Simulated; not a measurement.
Spin states of WO, started linear. Each multiplicity (1, 3, 5, 7) was relaxed separately from this start (or a copy with other small noise):

```xyz
2

W     -0.0243    -0.0005    -1.0371
O      0.0243     0.0005     1.0371
```

Charge 0. Energies are electronic, without zero-point terms. Only these multiplicities were tried. The multiplicity alone is fixed; the spatial state is the one that the search reached.

Results with PBE/def2-TZVP with def2 ECPs (unrestricted):

| state | ΔE (kcal/mol) | <S²> | point group | bonding | Hessian |
|---|---|---|---|---|---|
| broken-symmetry M_S = 0 state | 6.7 | 1.00 | C∞v | same bonds | minimum |
| triplet | 0.0 | 2.05 | C∞v | same bonds | minimum |
| quintet | 14.6 | 6.03 | C∞v | same bonds | minimum |
| septet | 90.6 | 12.01 | C∞v | same bonds | minimum |

- broken-symmetry M_S = 0 state: Distances (Å): W1–O2 1.664.
- triplet: Bonds (Å): W1–O2 1.666.
- quintet: Bond lengths (Å): W1–O2 1.721.
- septet: Distances (Å): W1–O2 2.008.

Spin–orbit coupling is left out, which matters for heavy atoms.
broken-symmetry M_S = 0 state: With <S²> = 1.00, this M_S = 0 solution mixes singlet and triplet and is not a pure singlet.
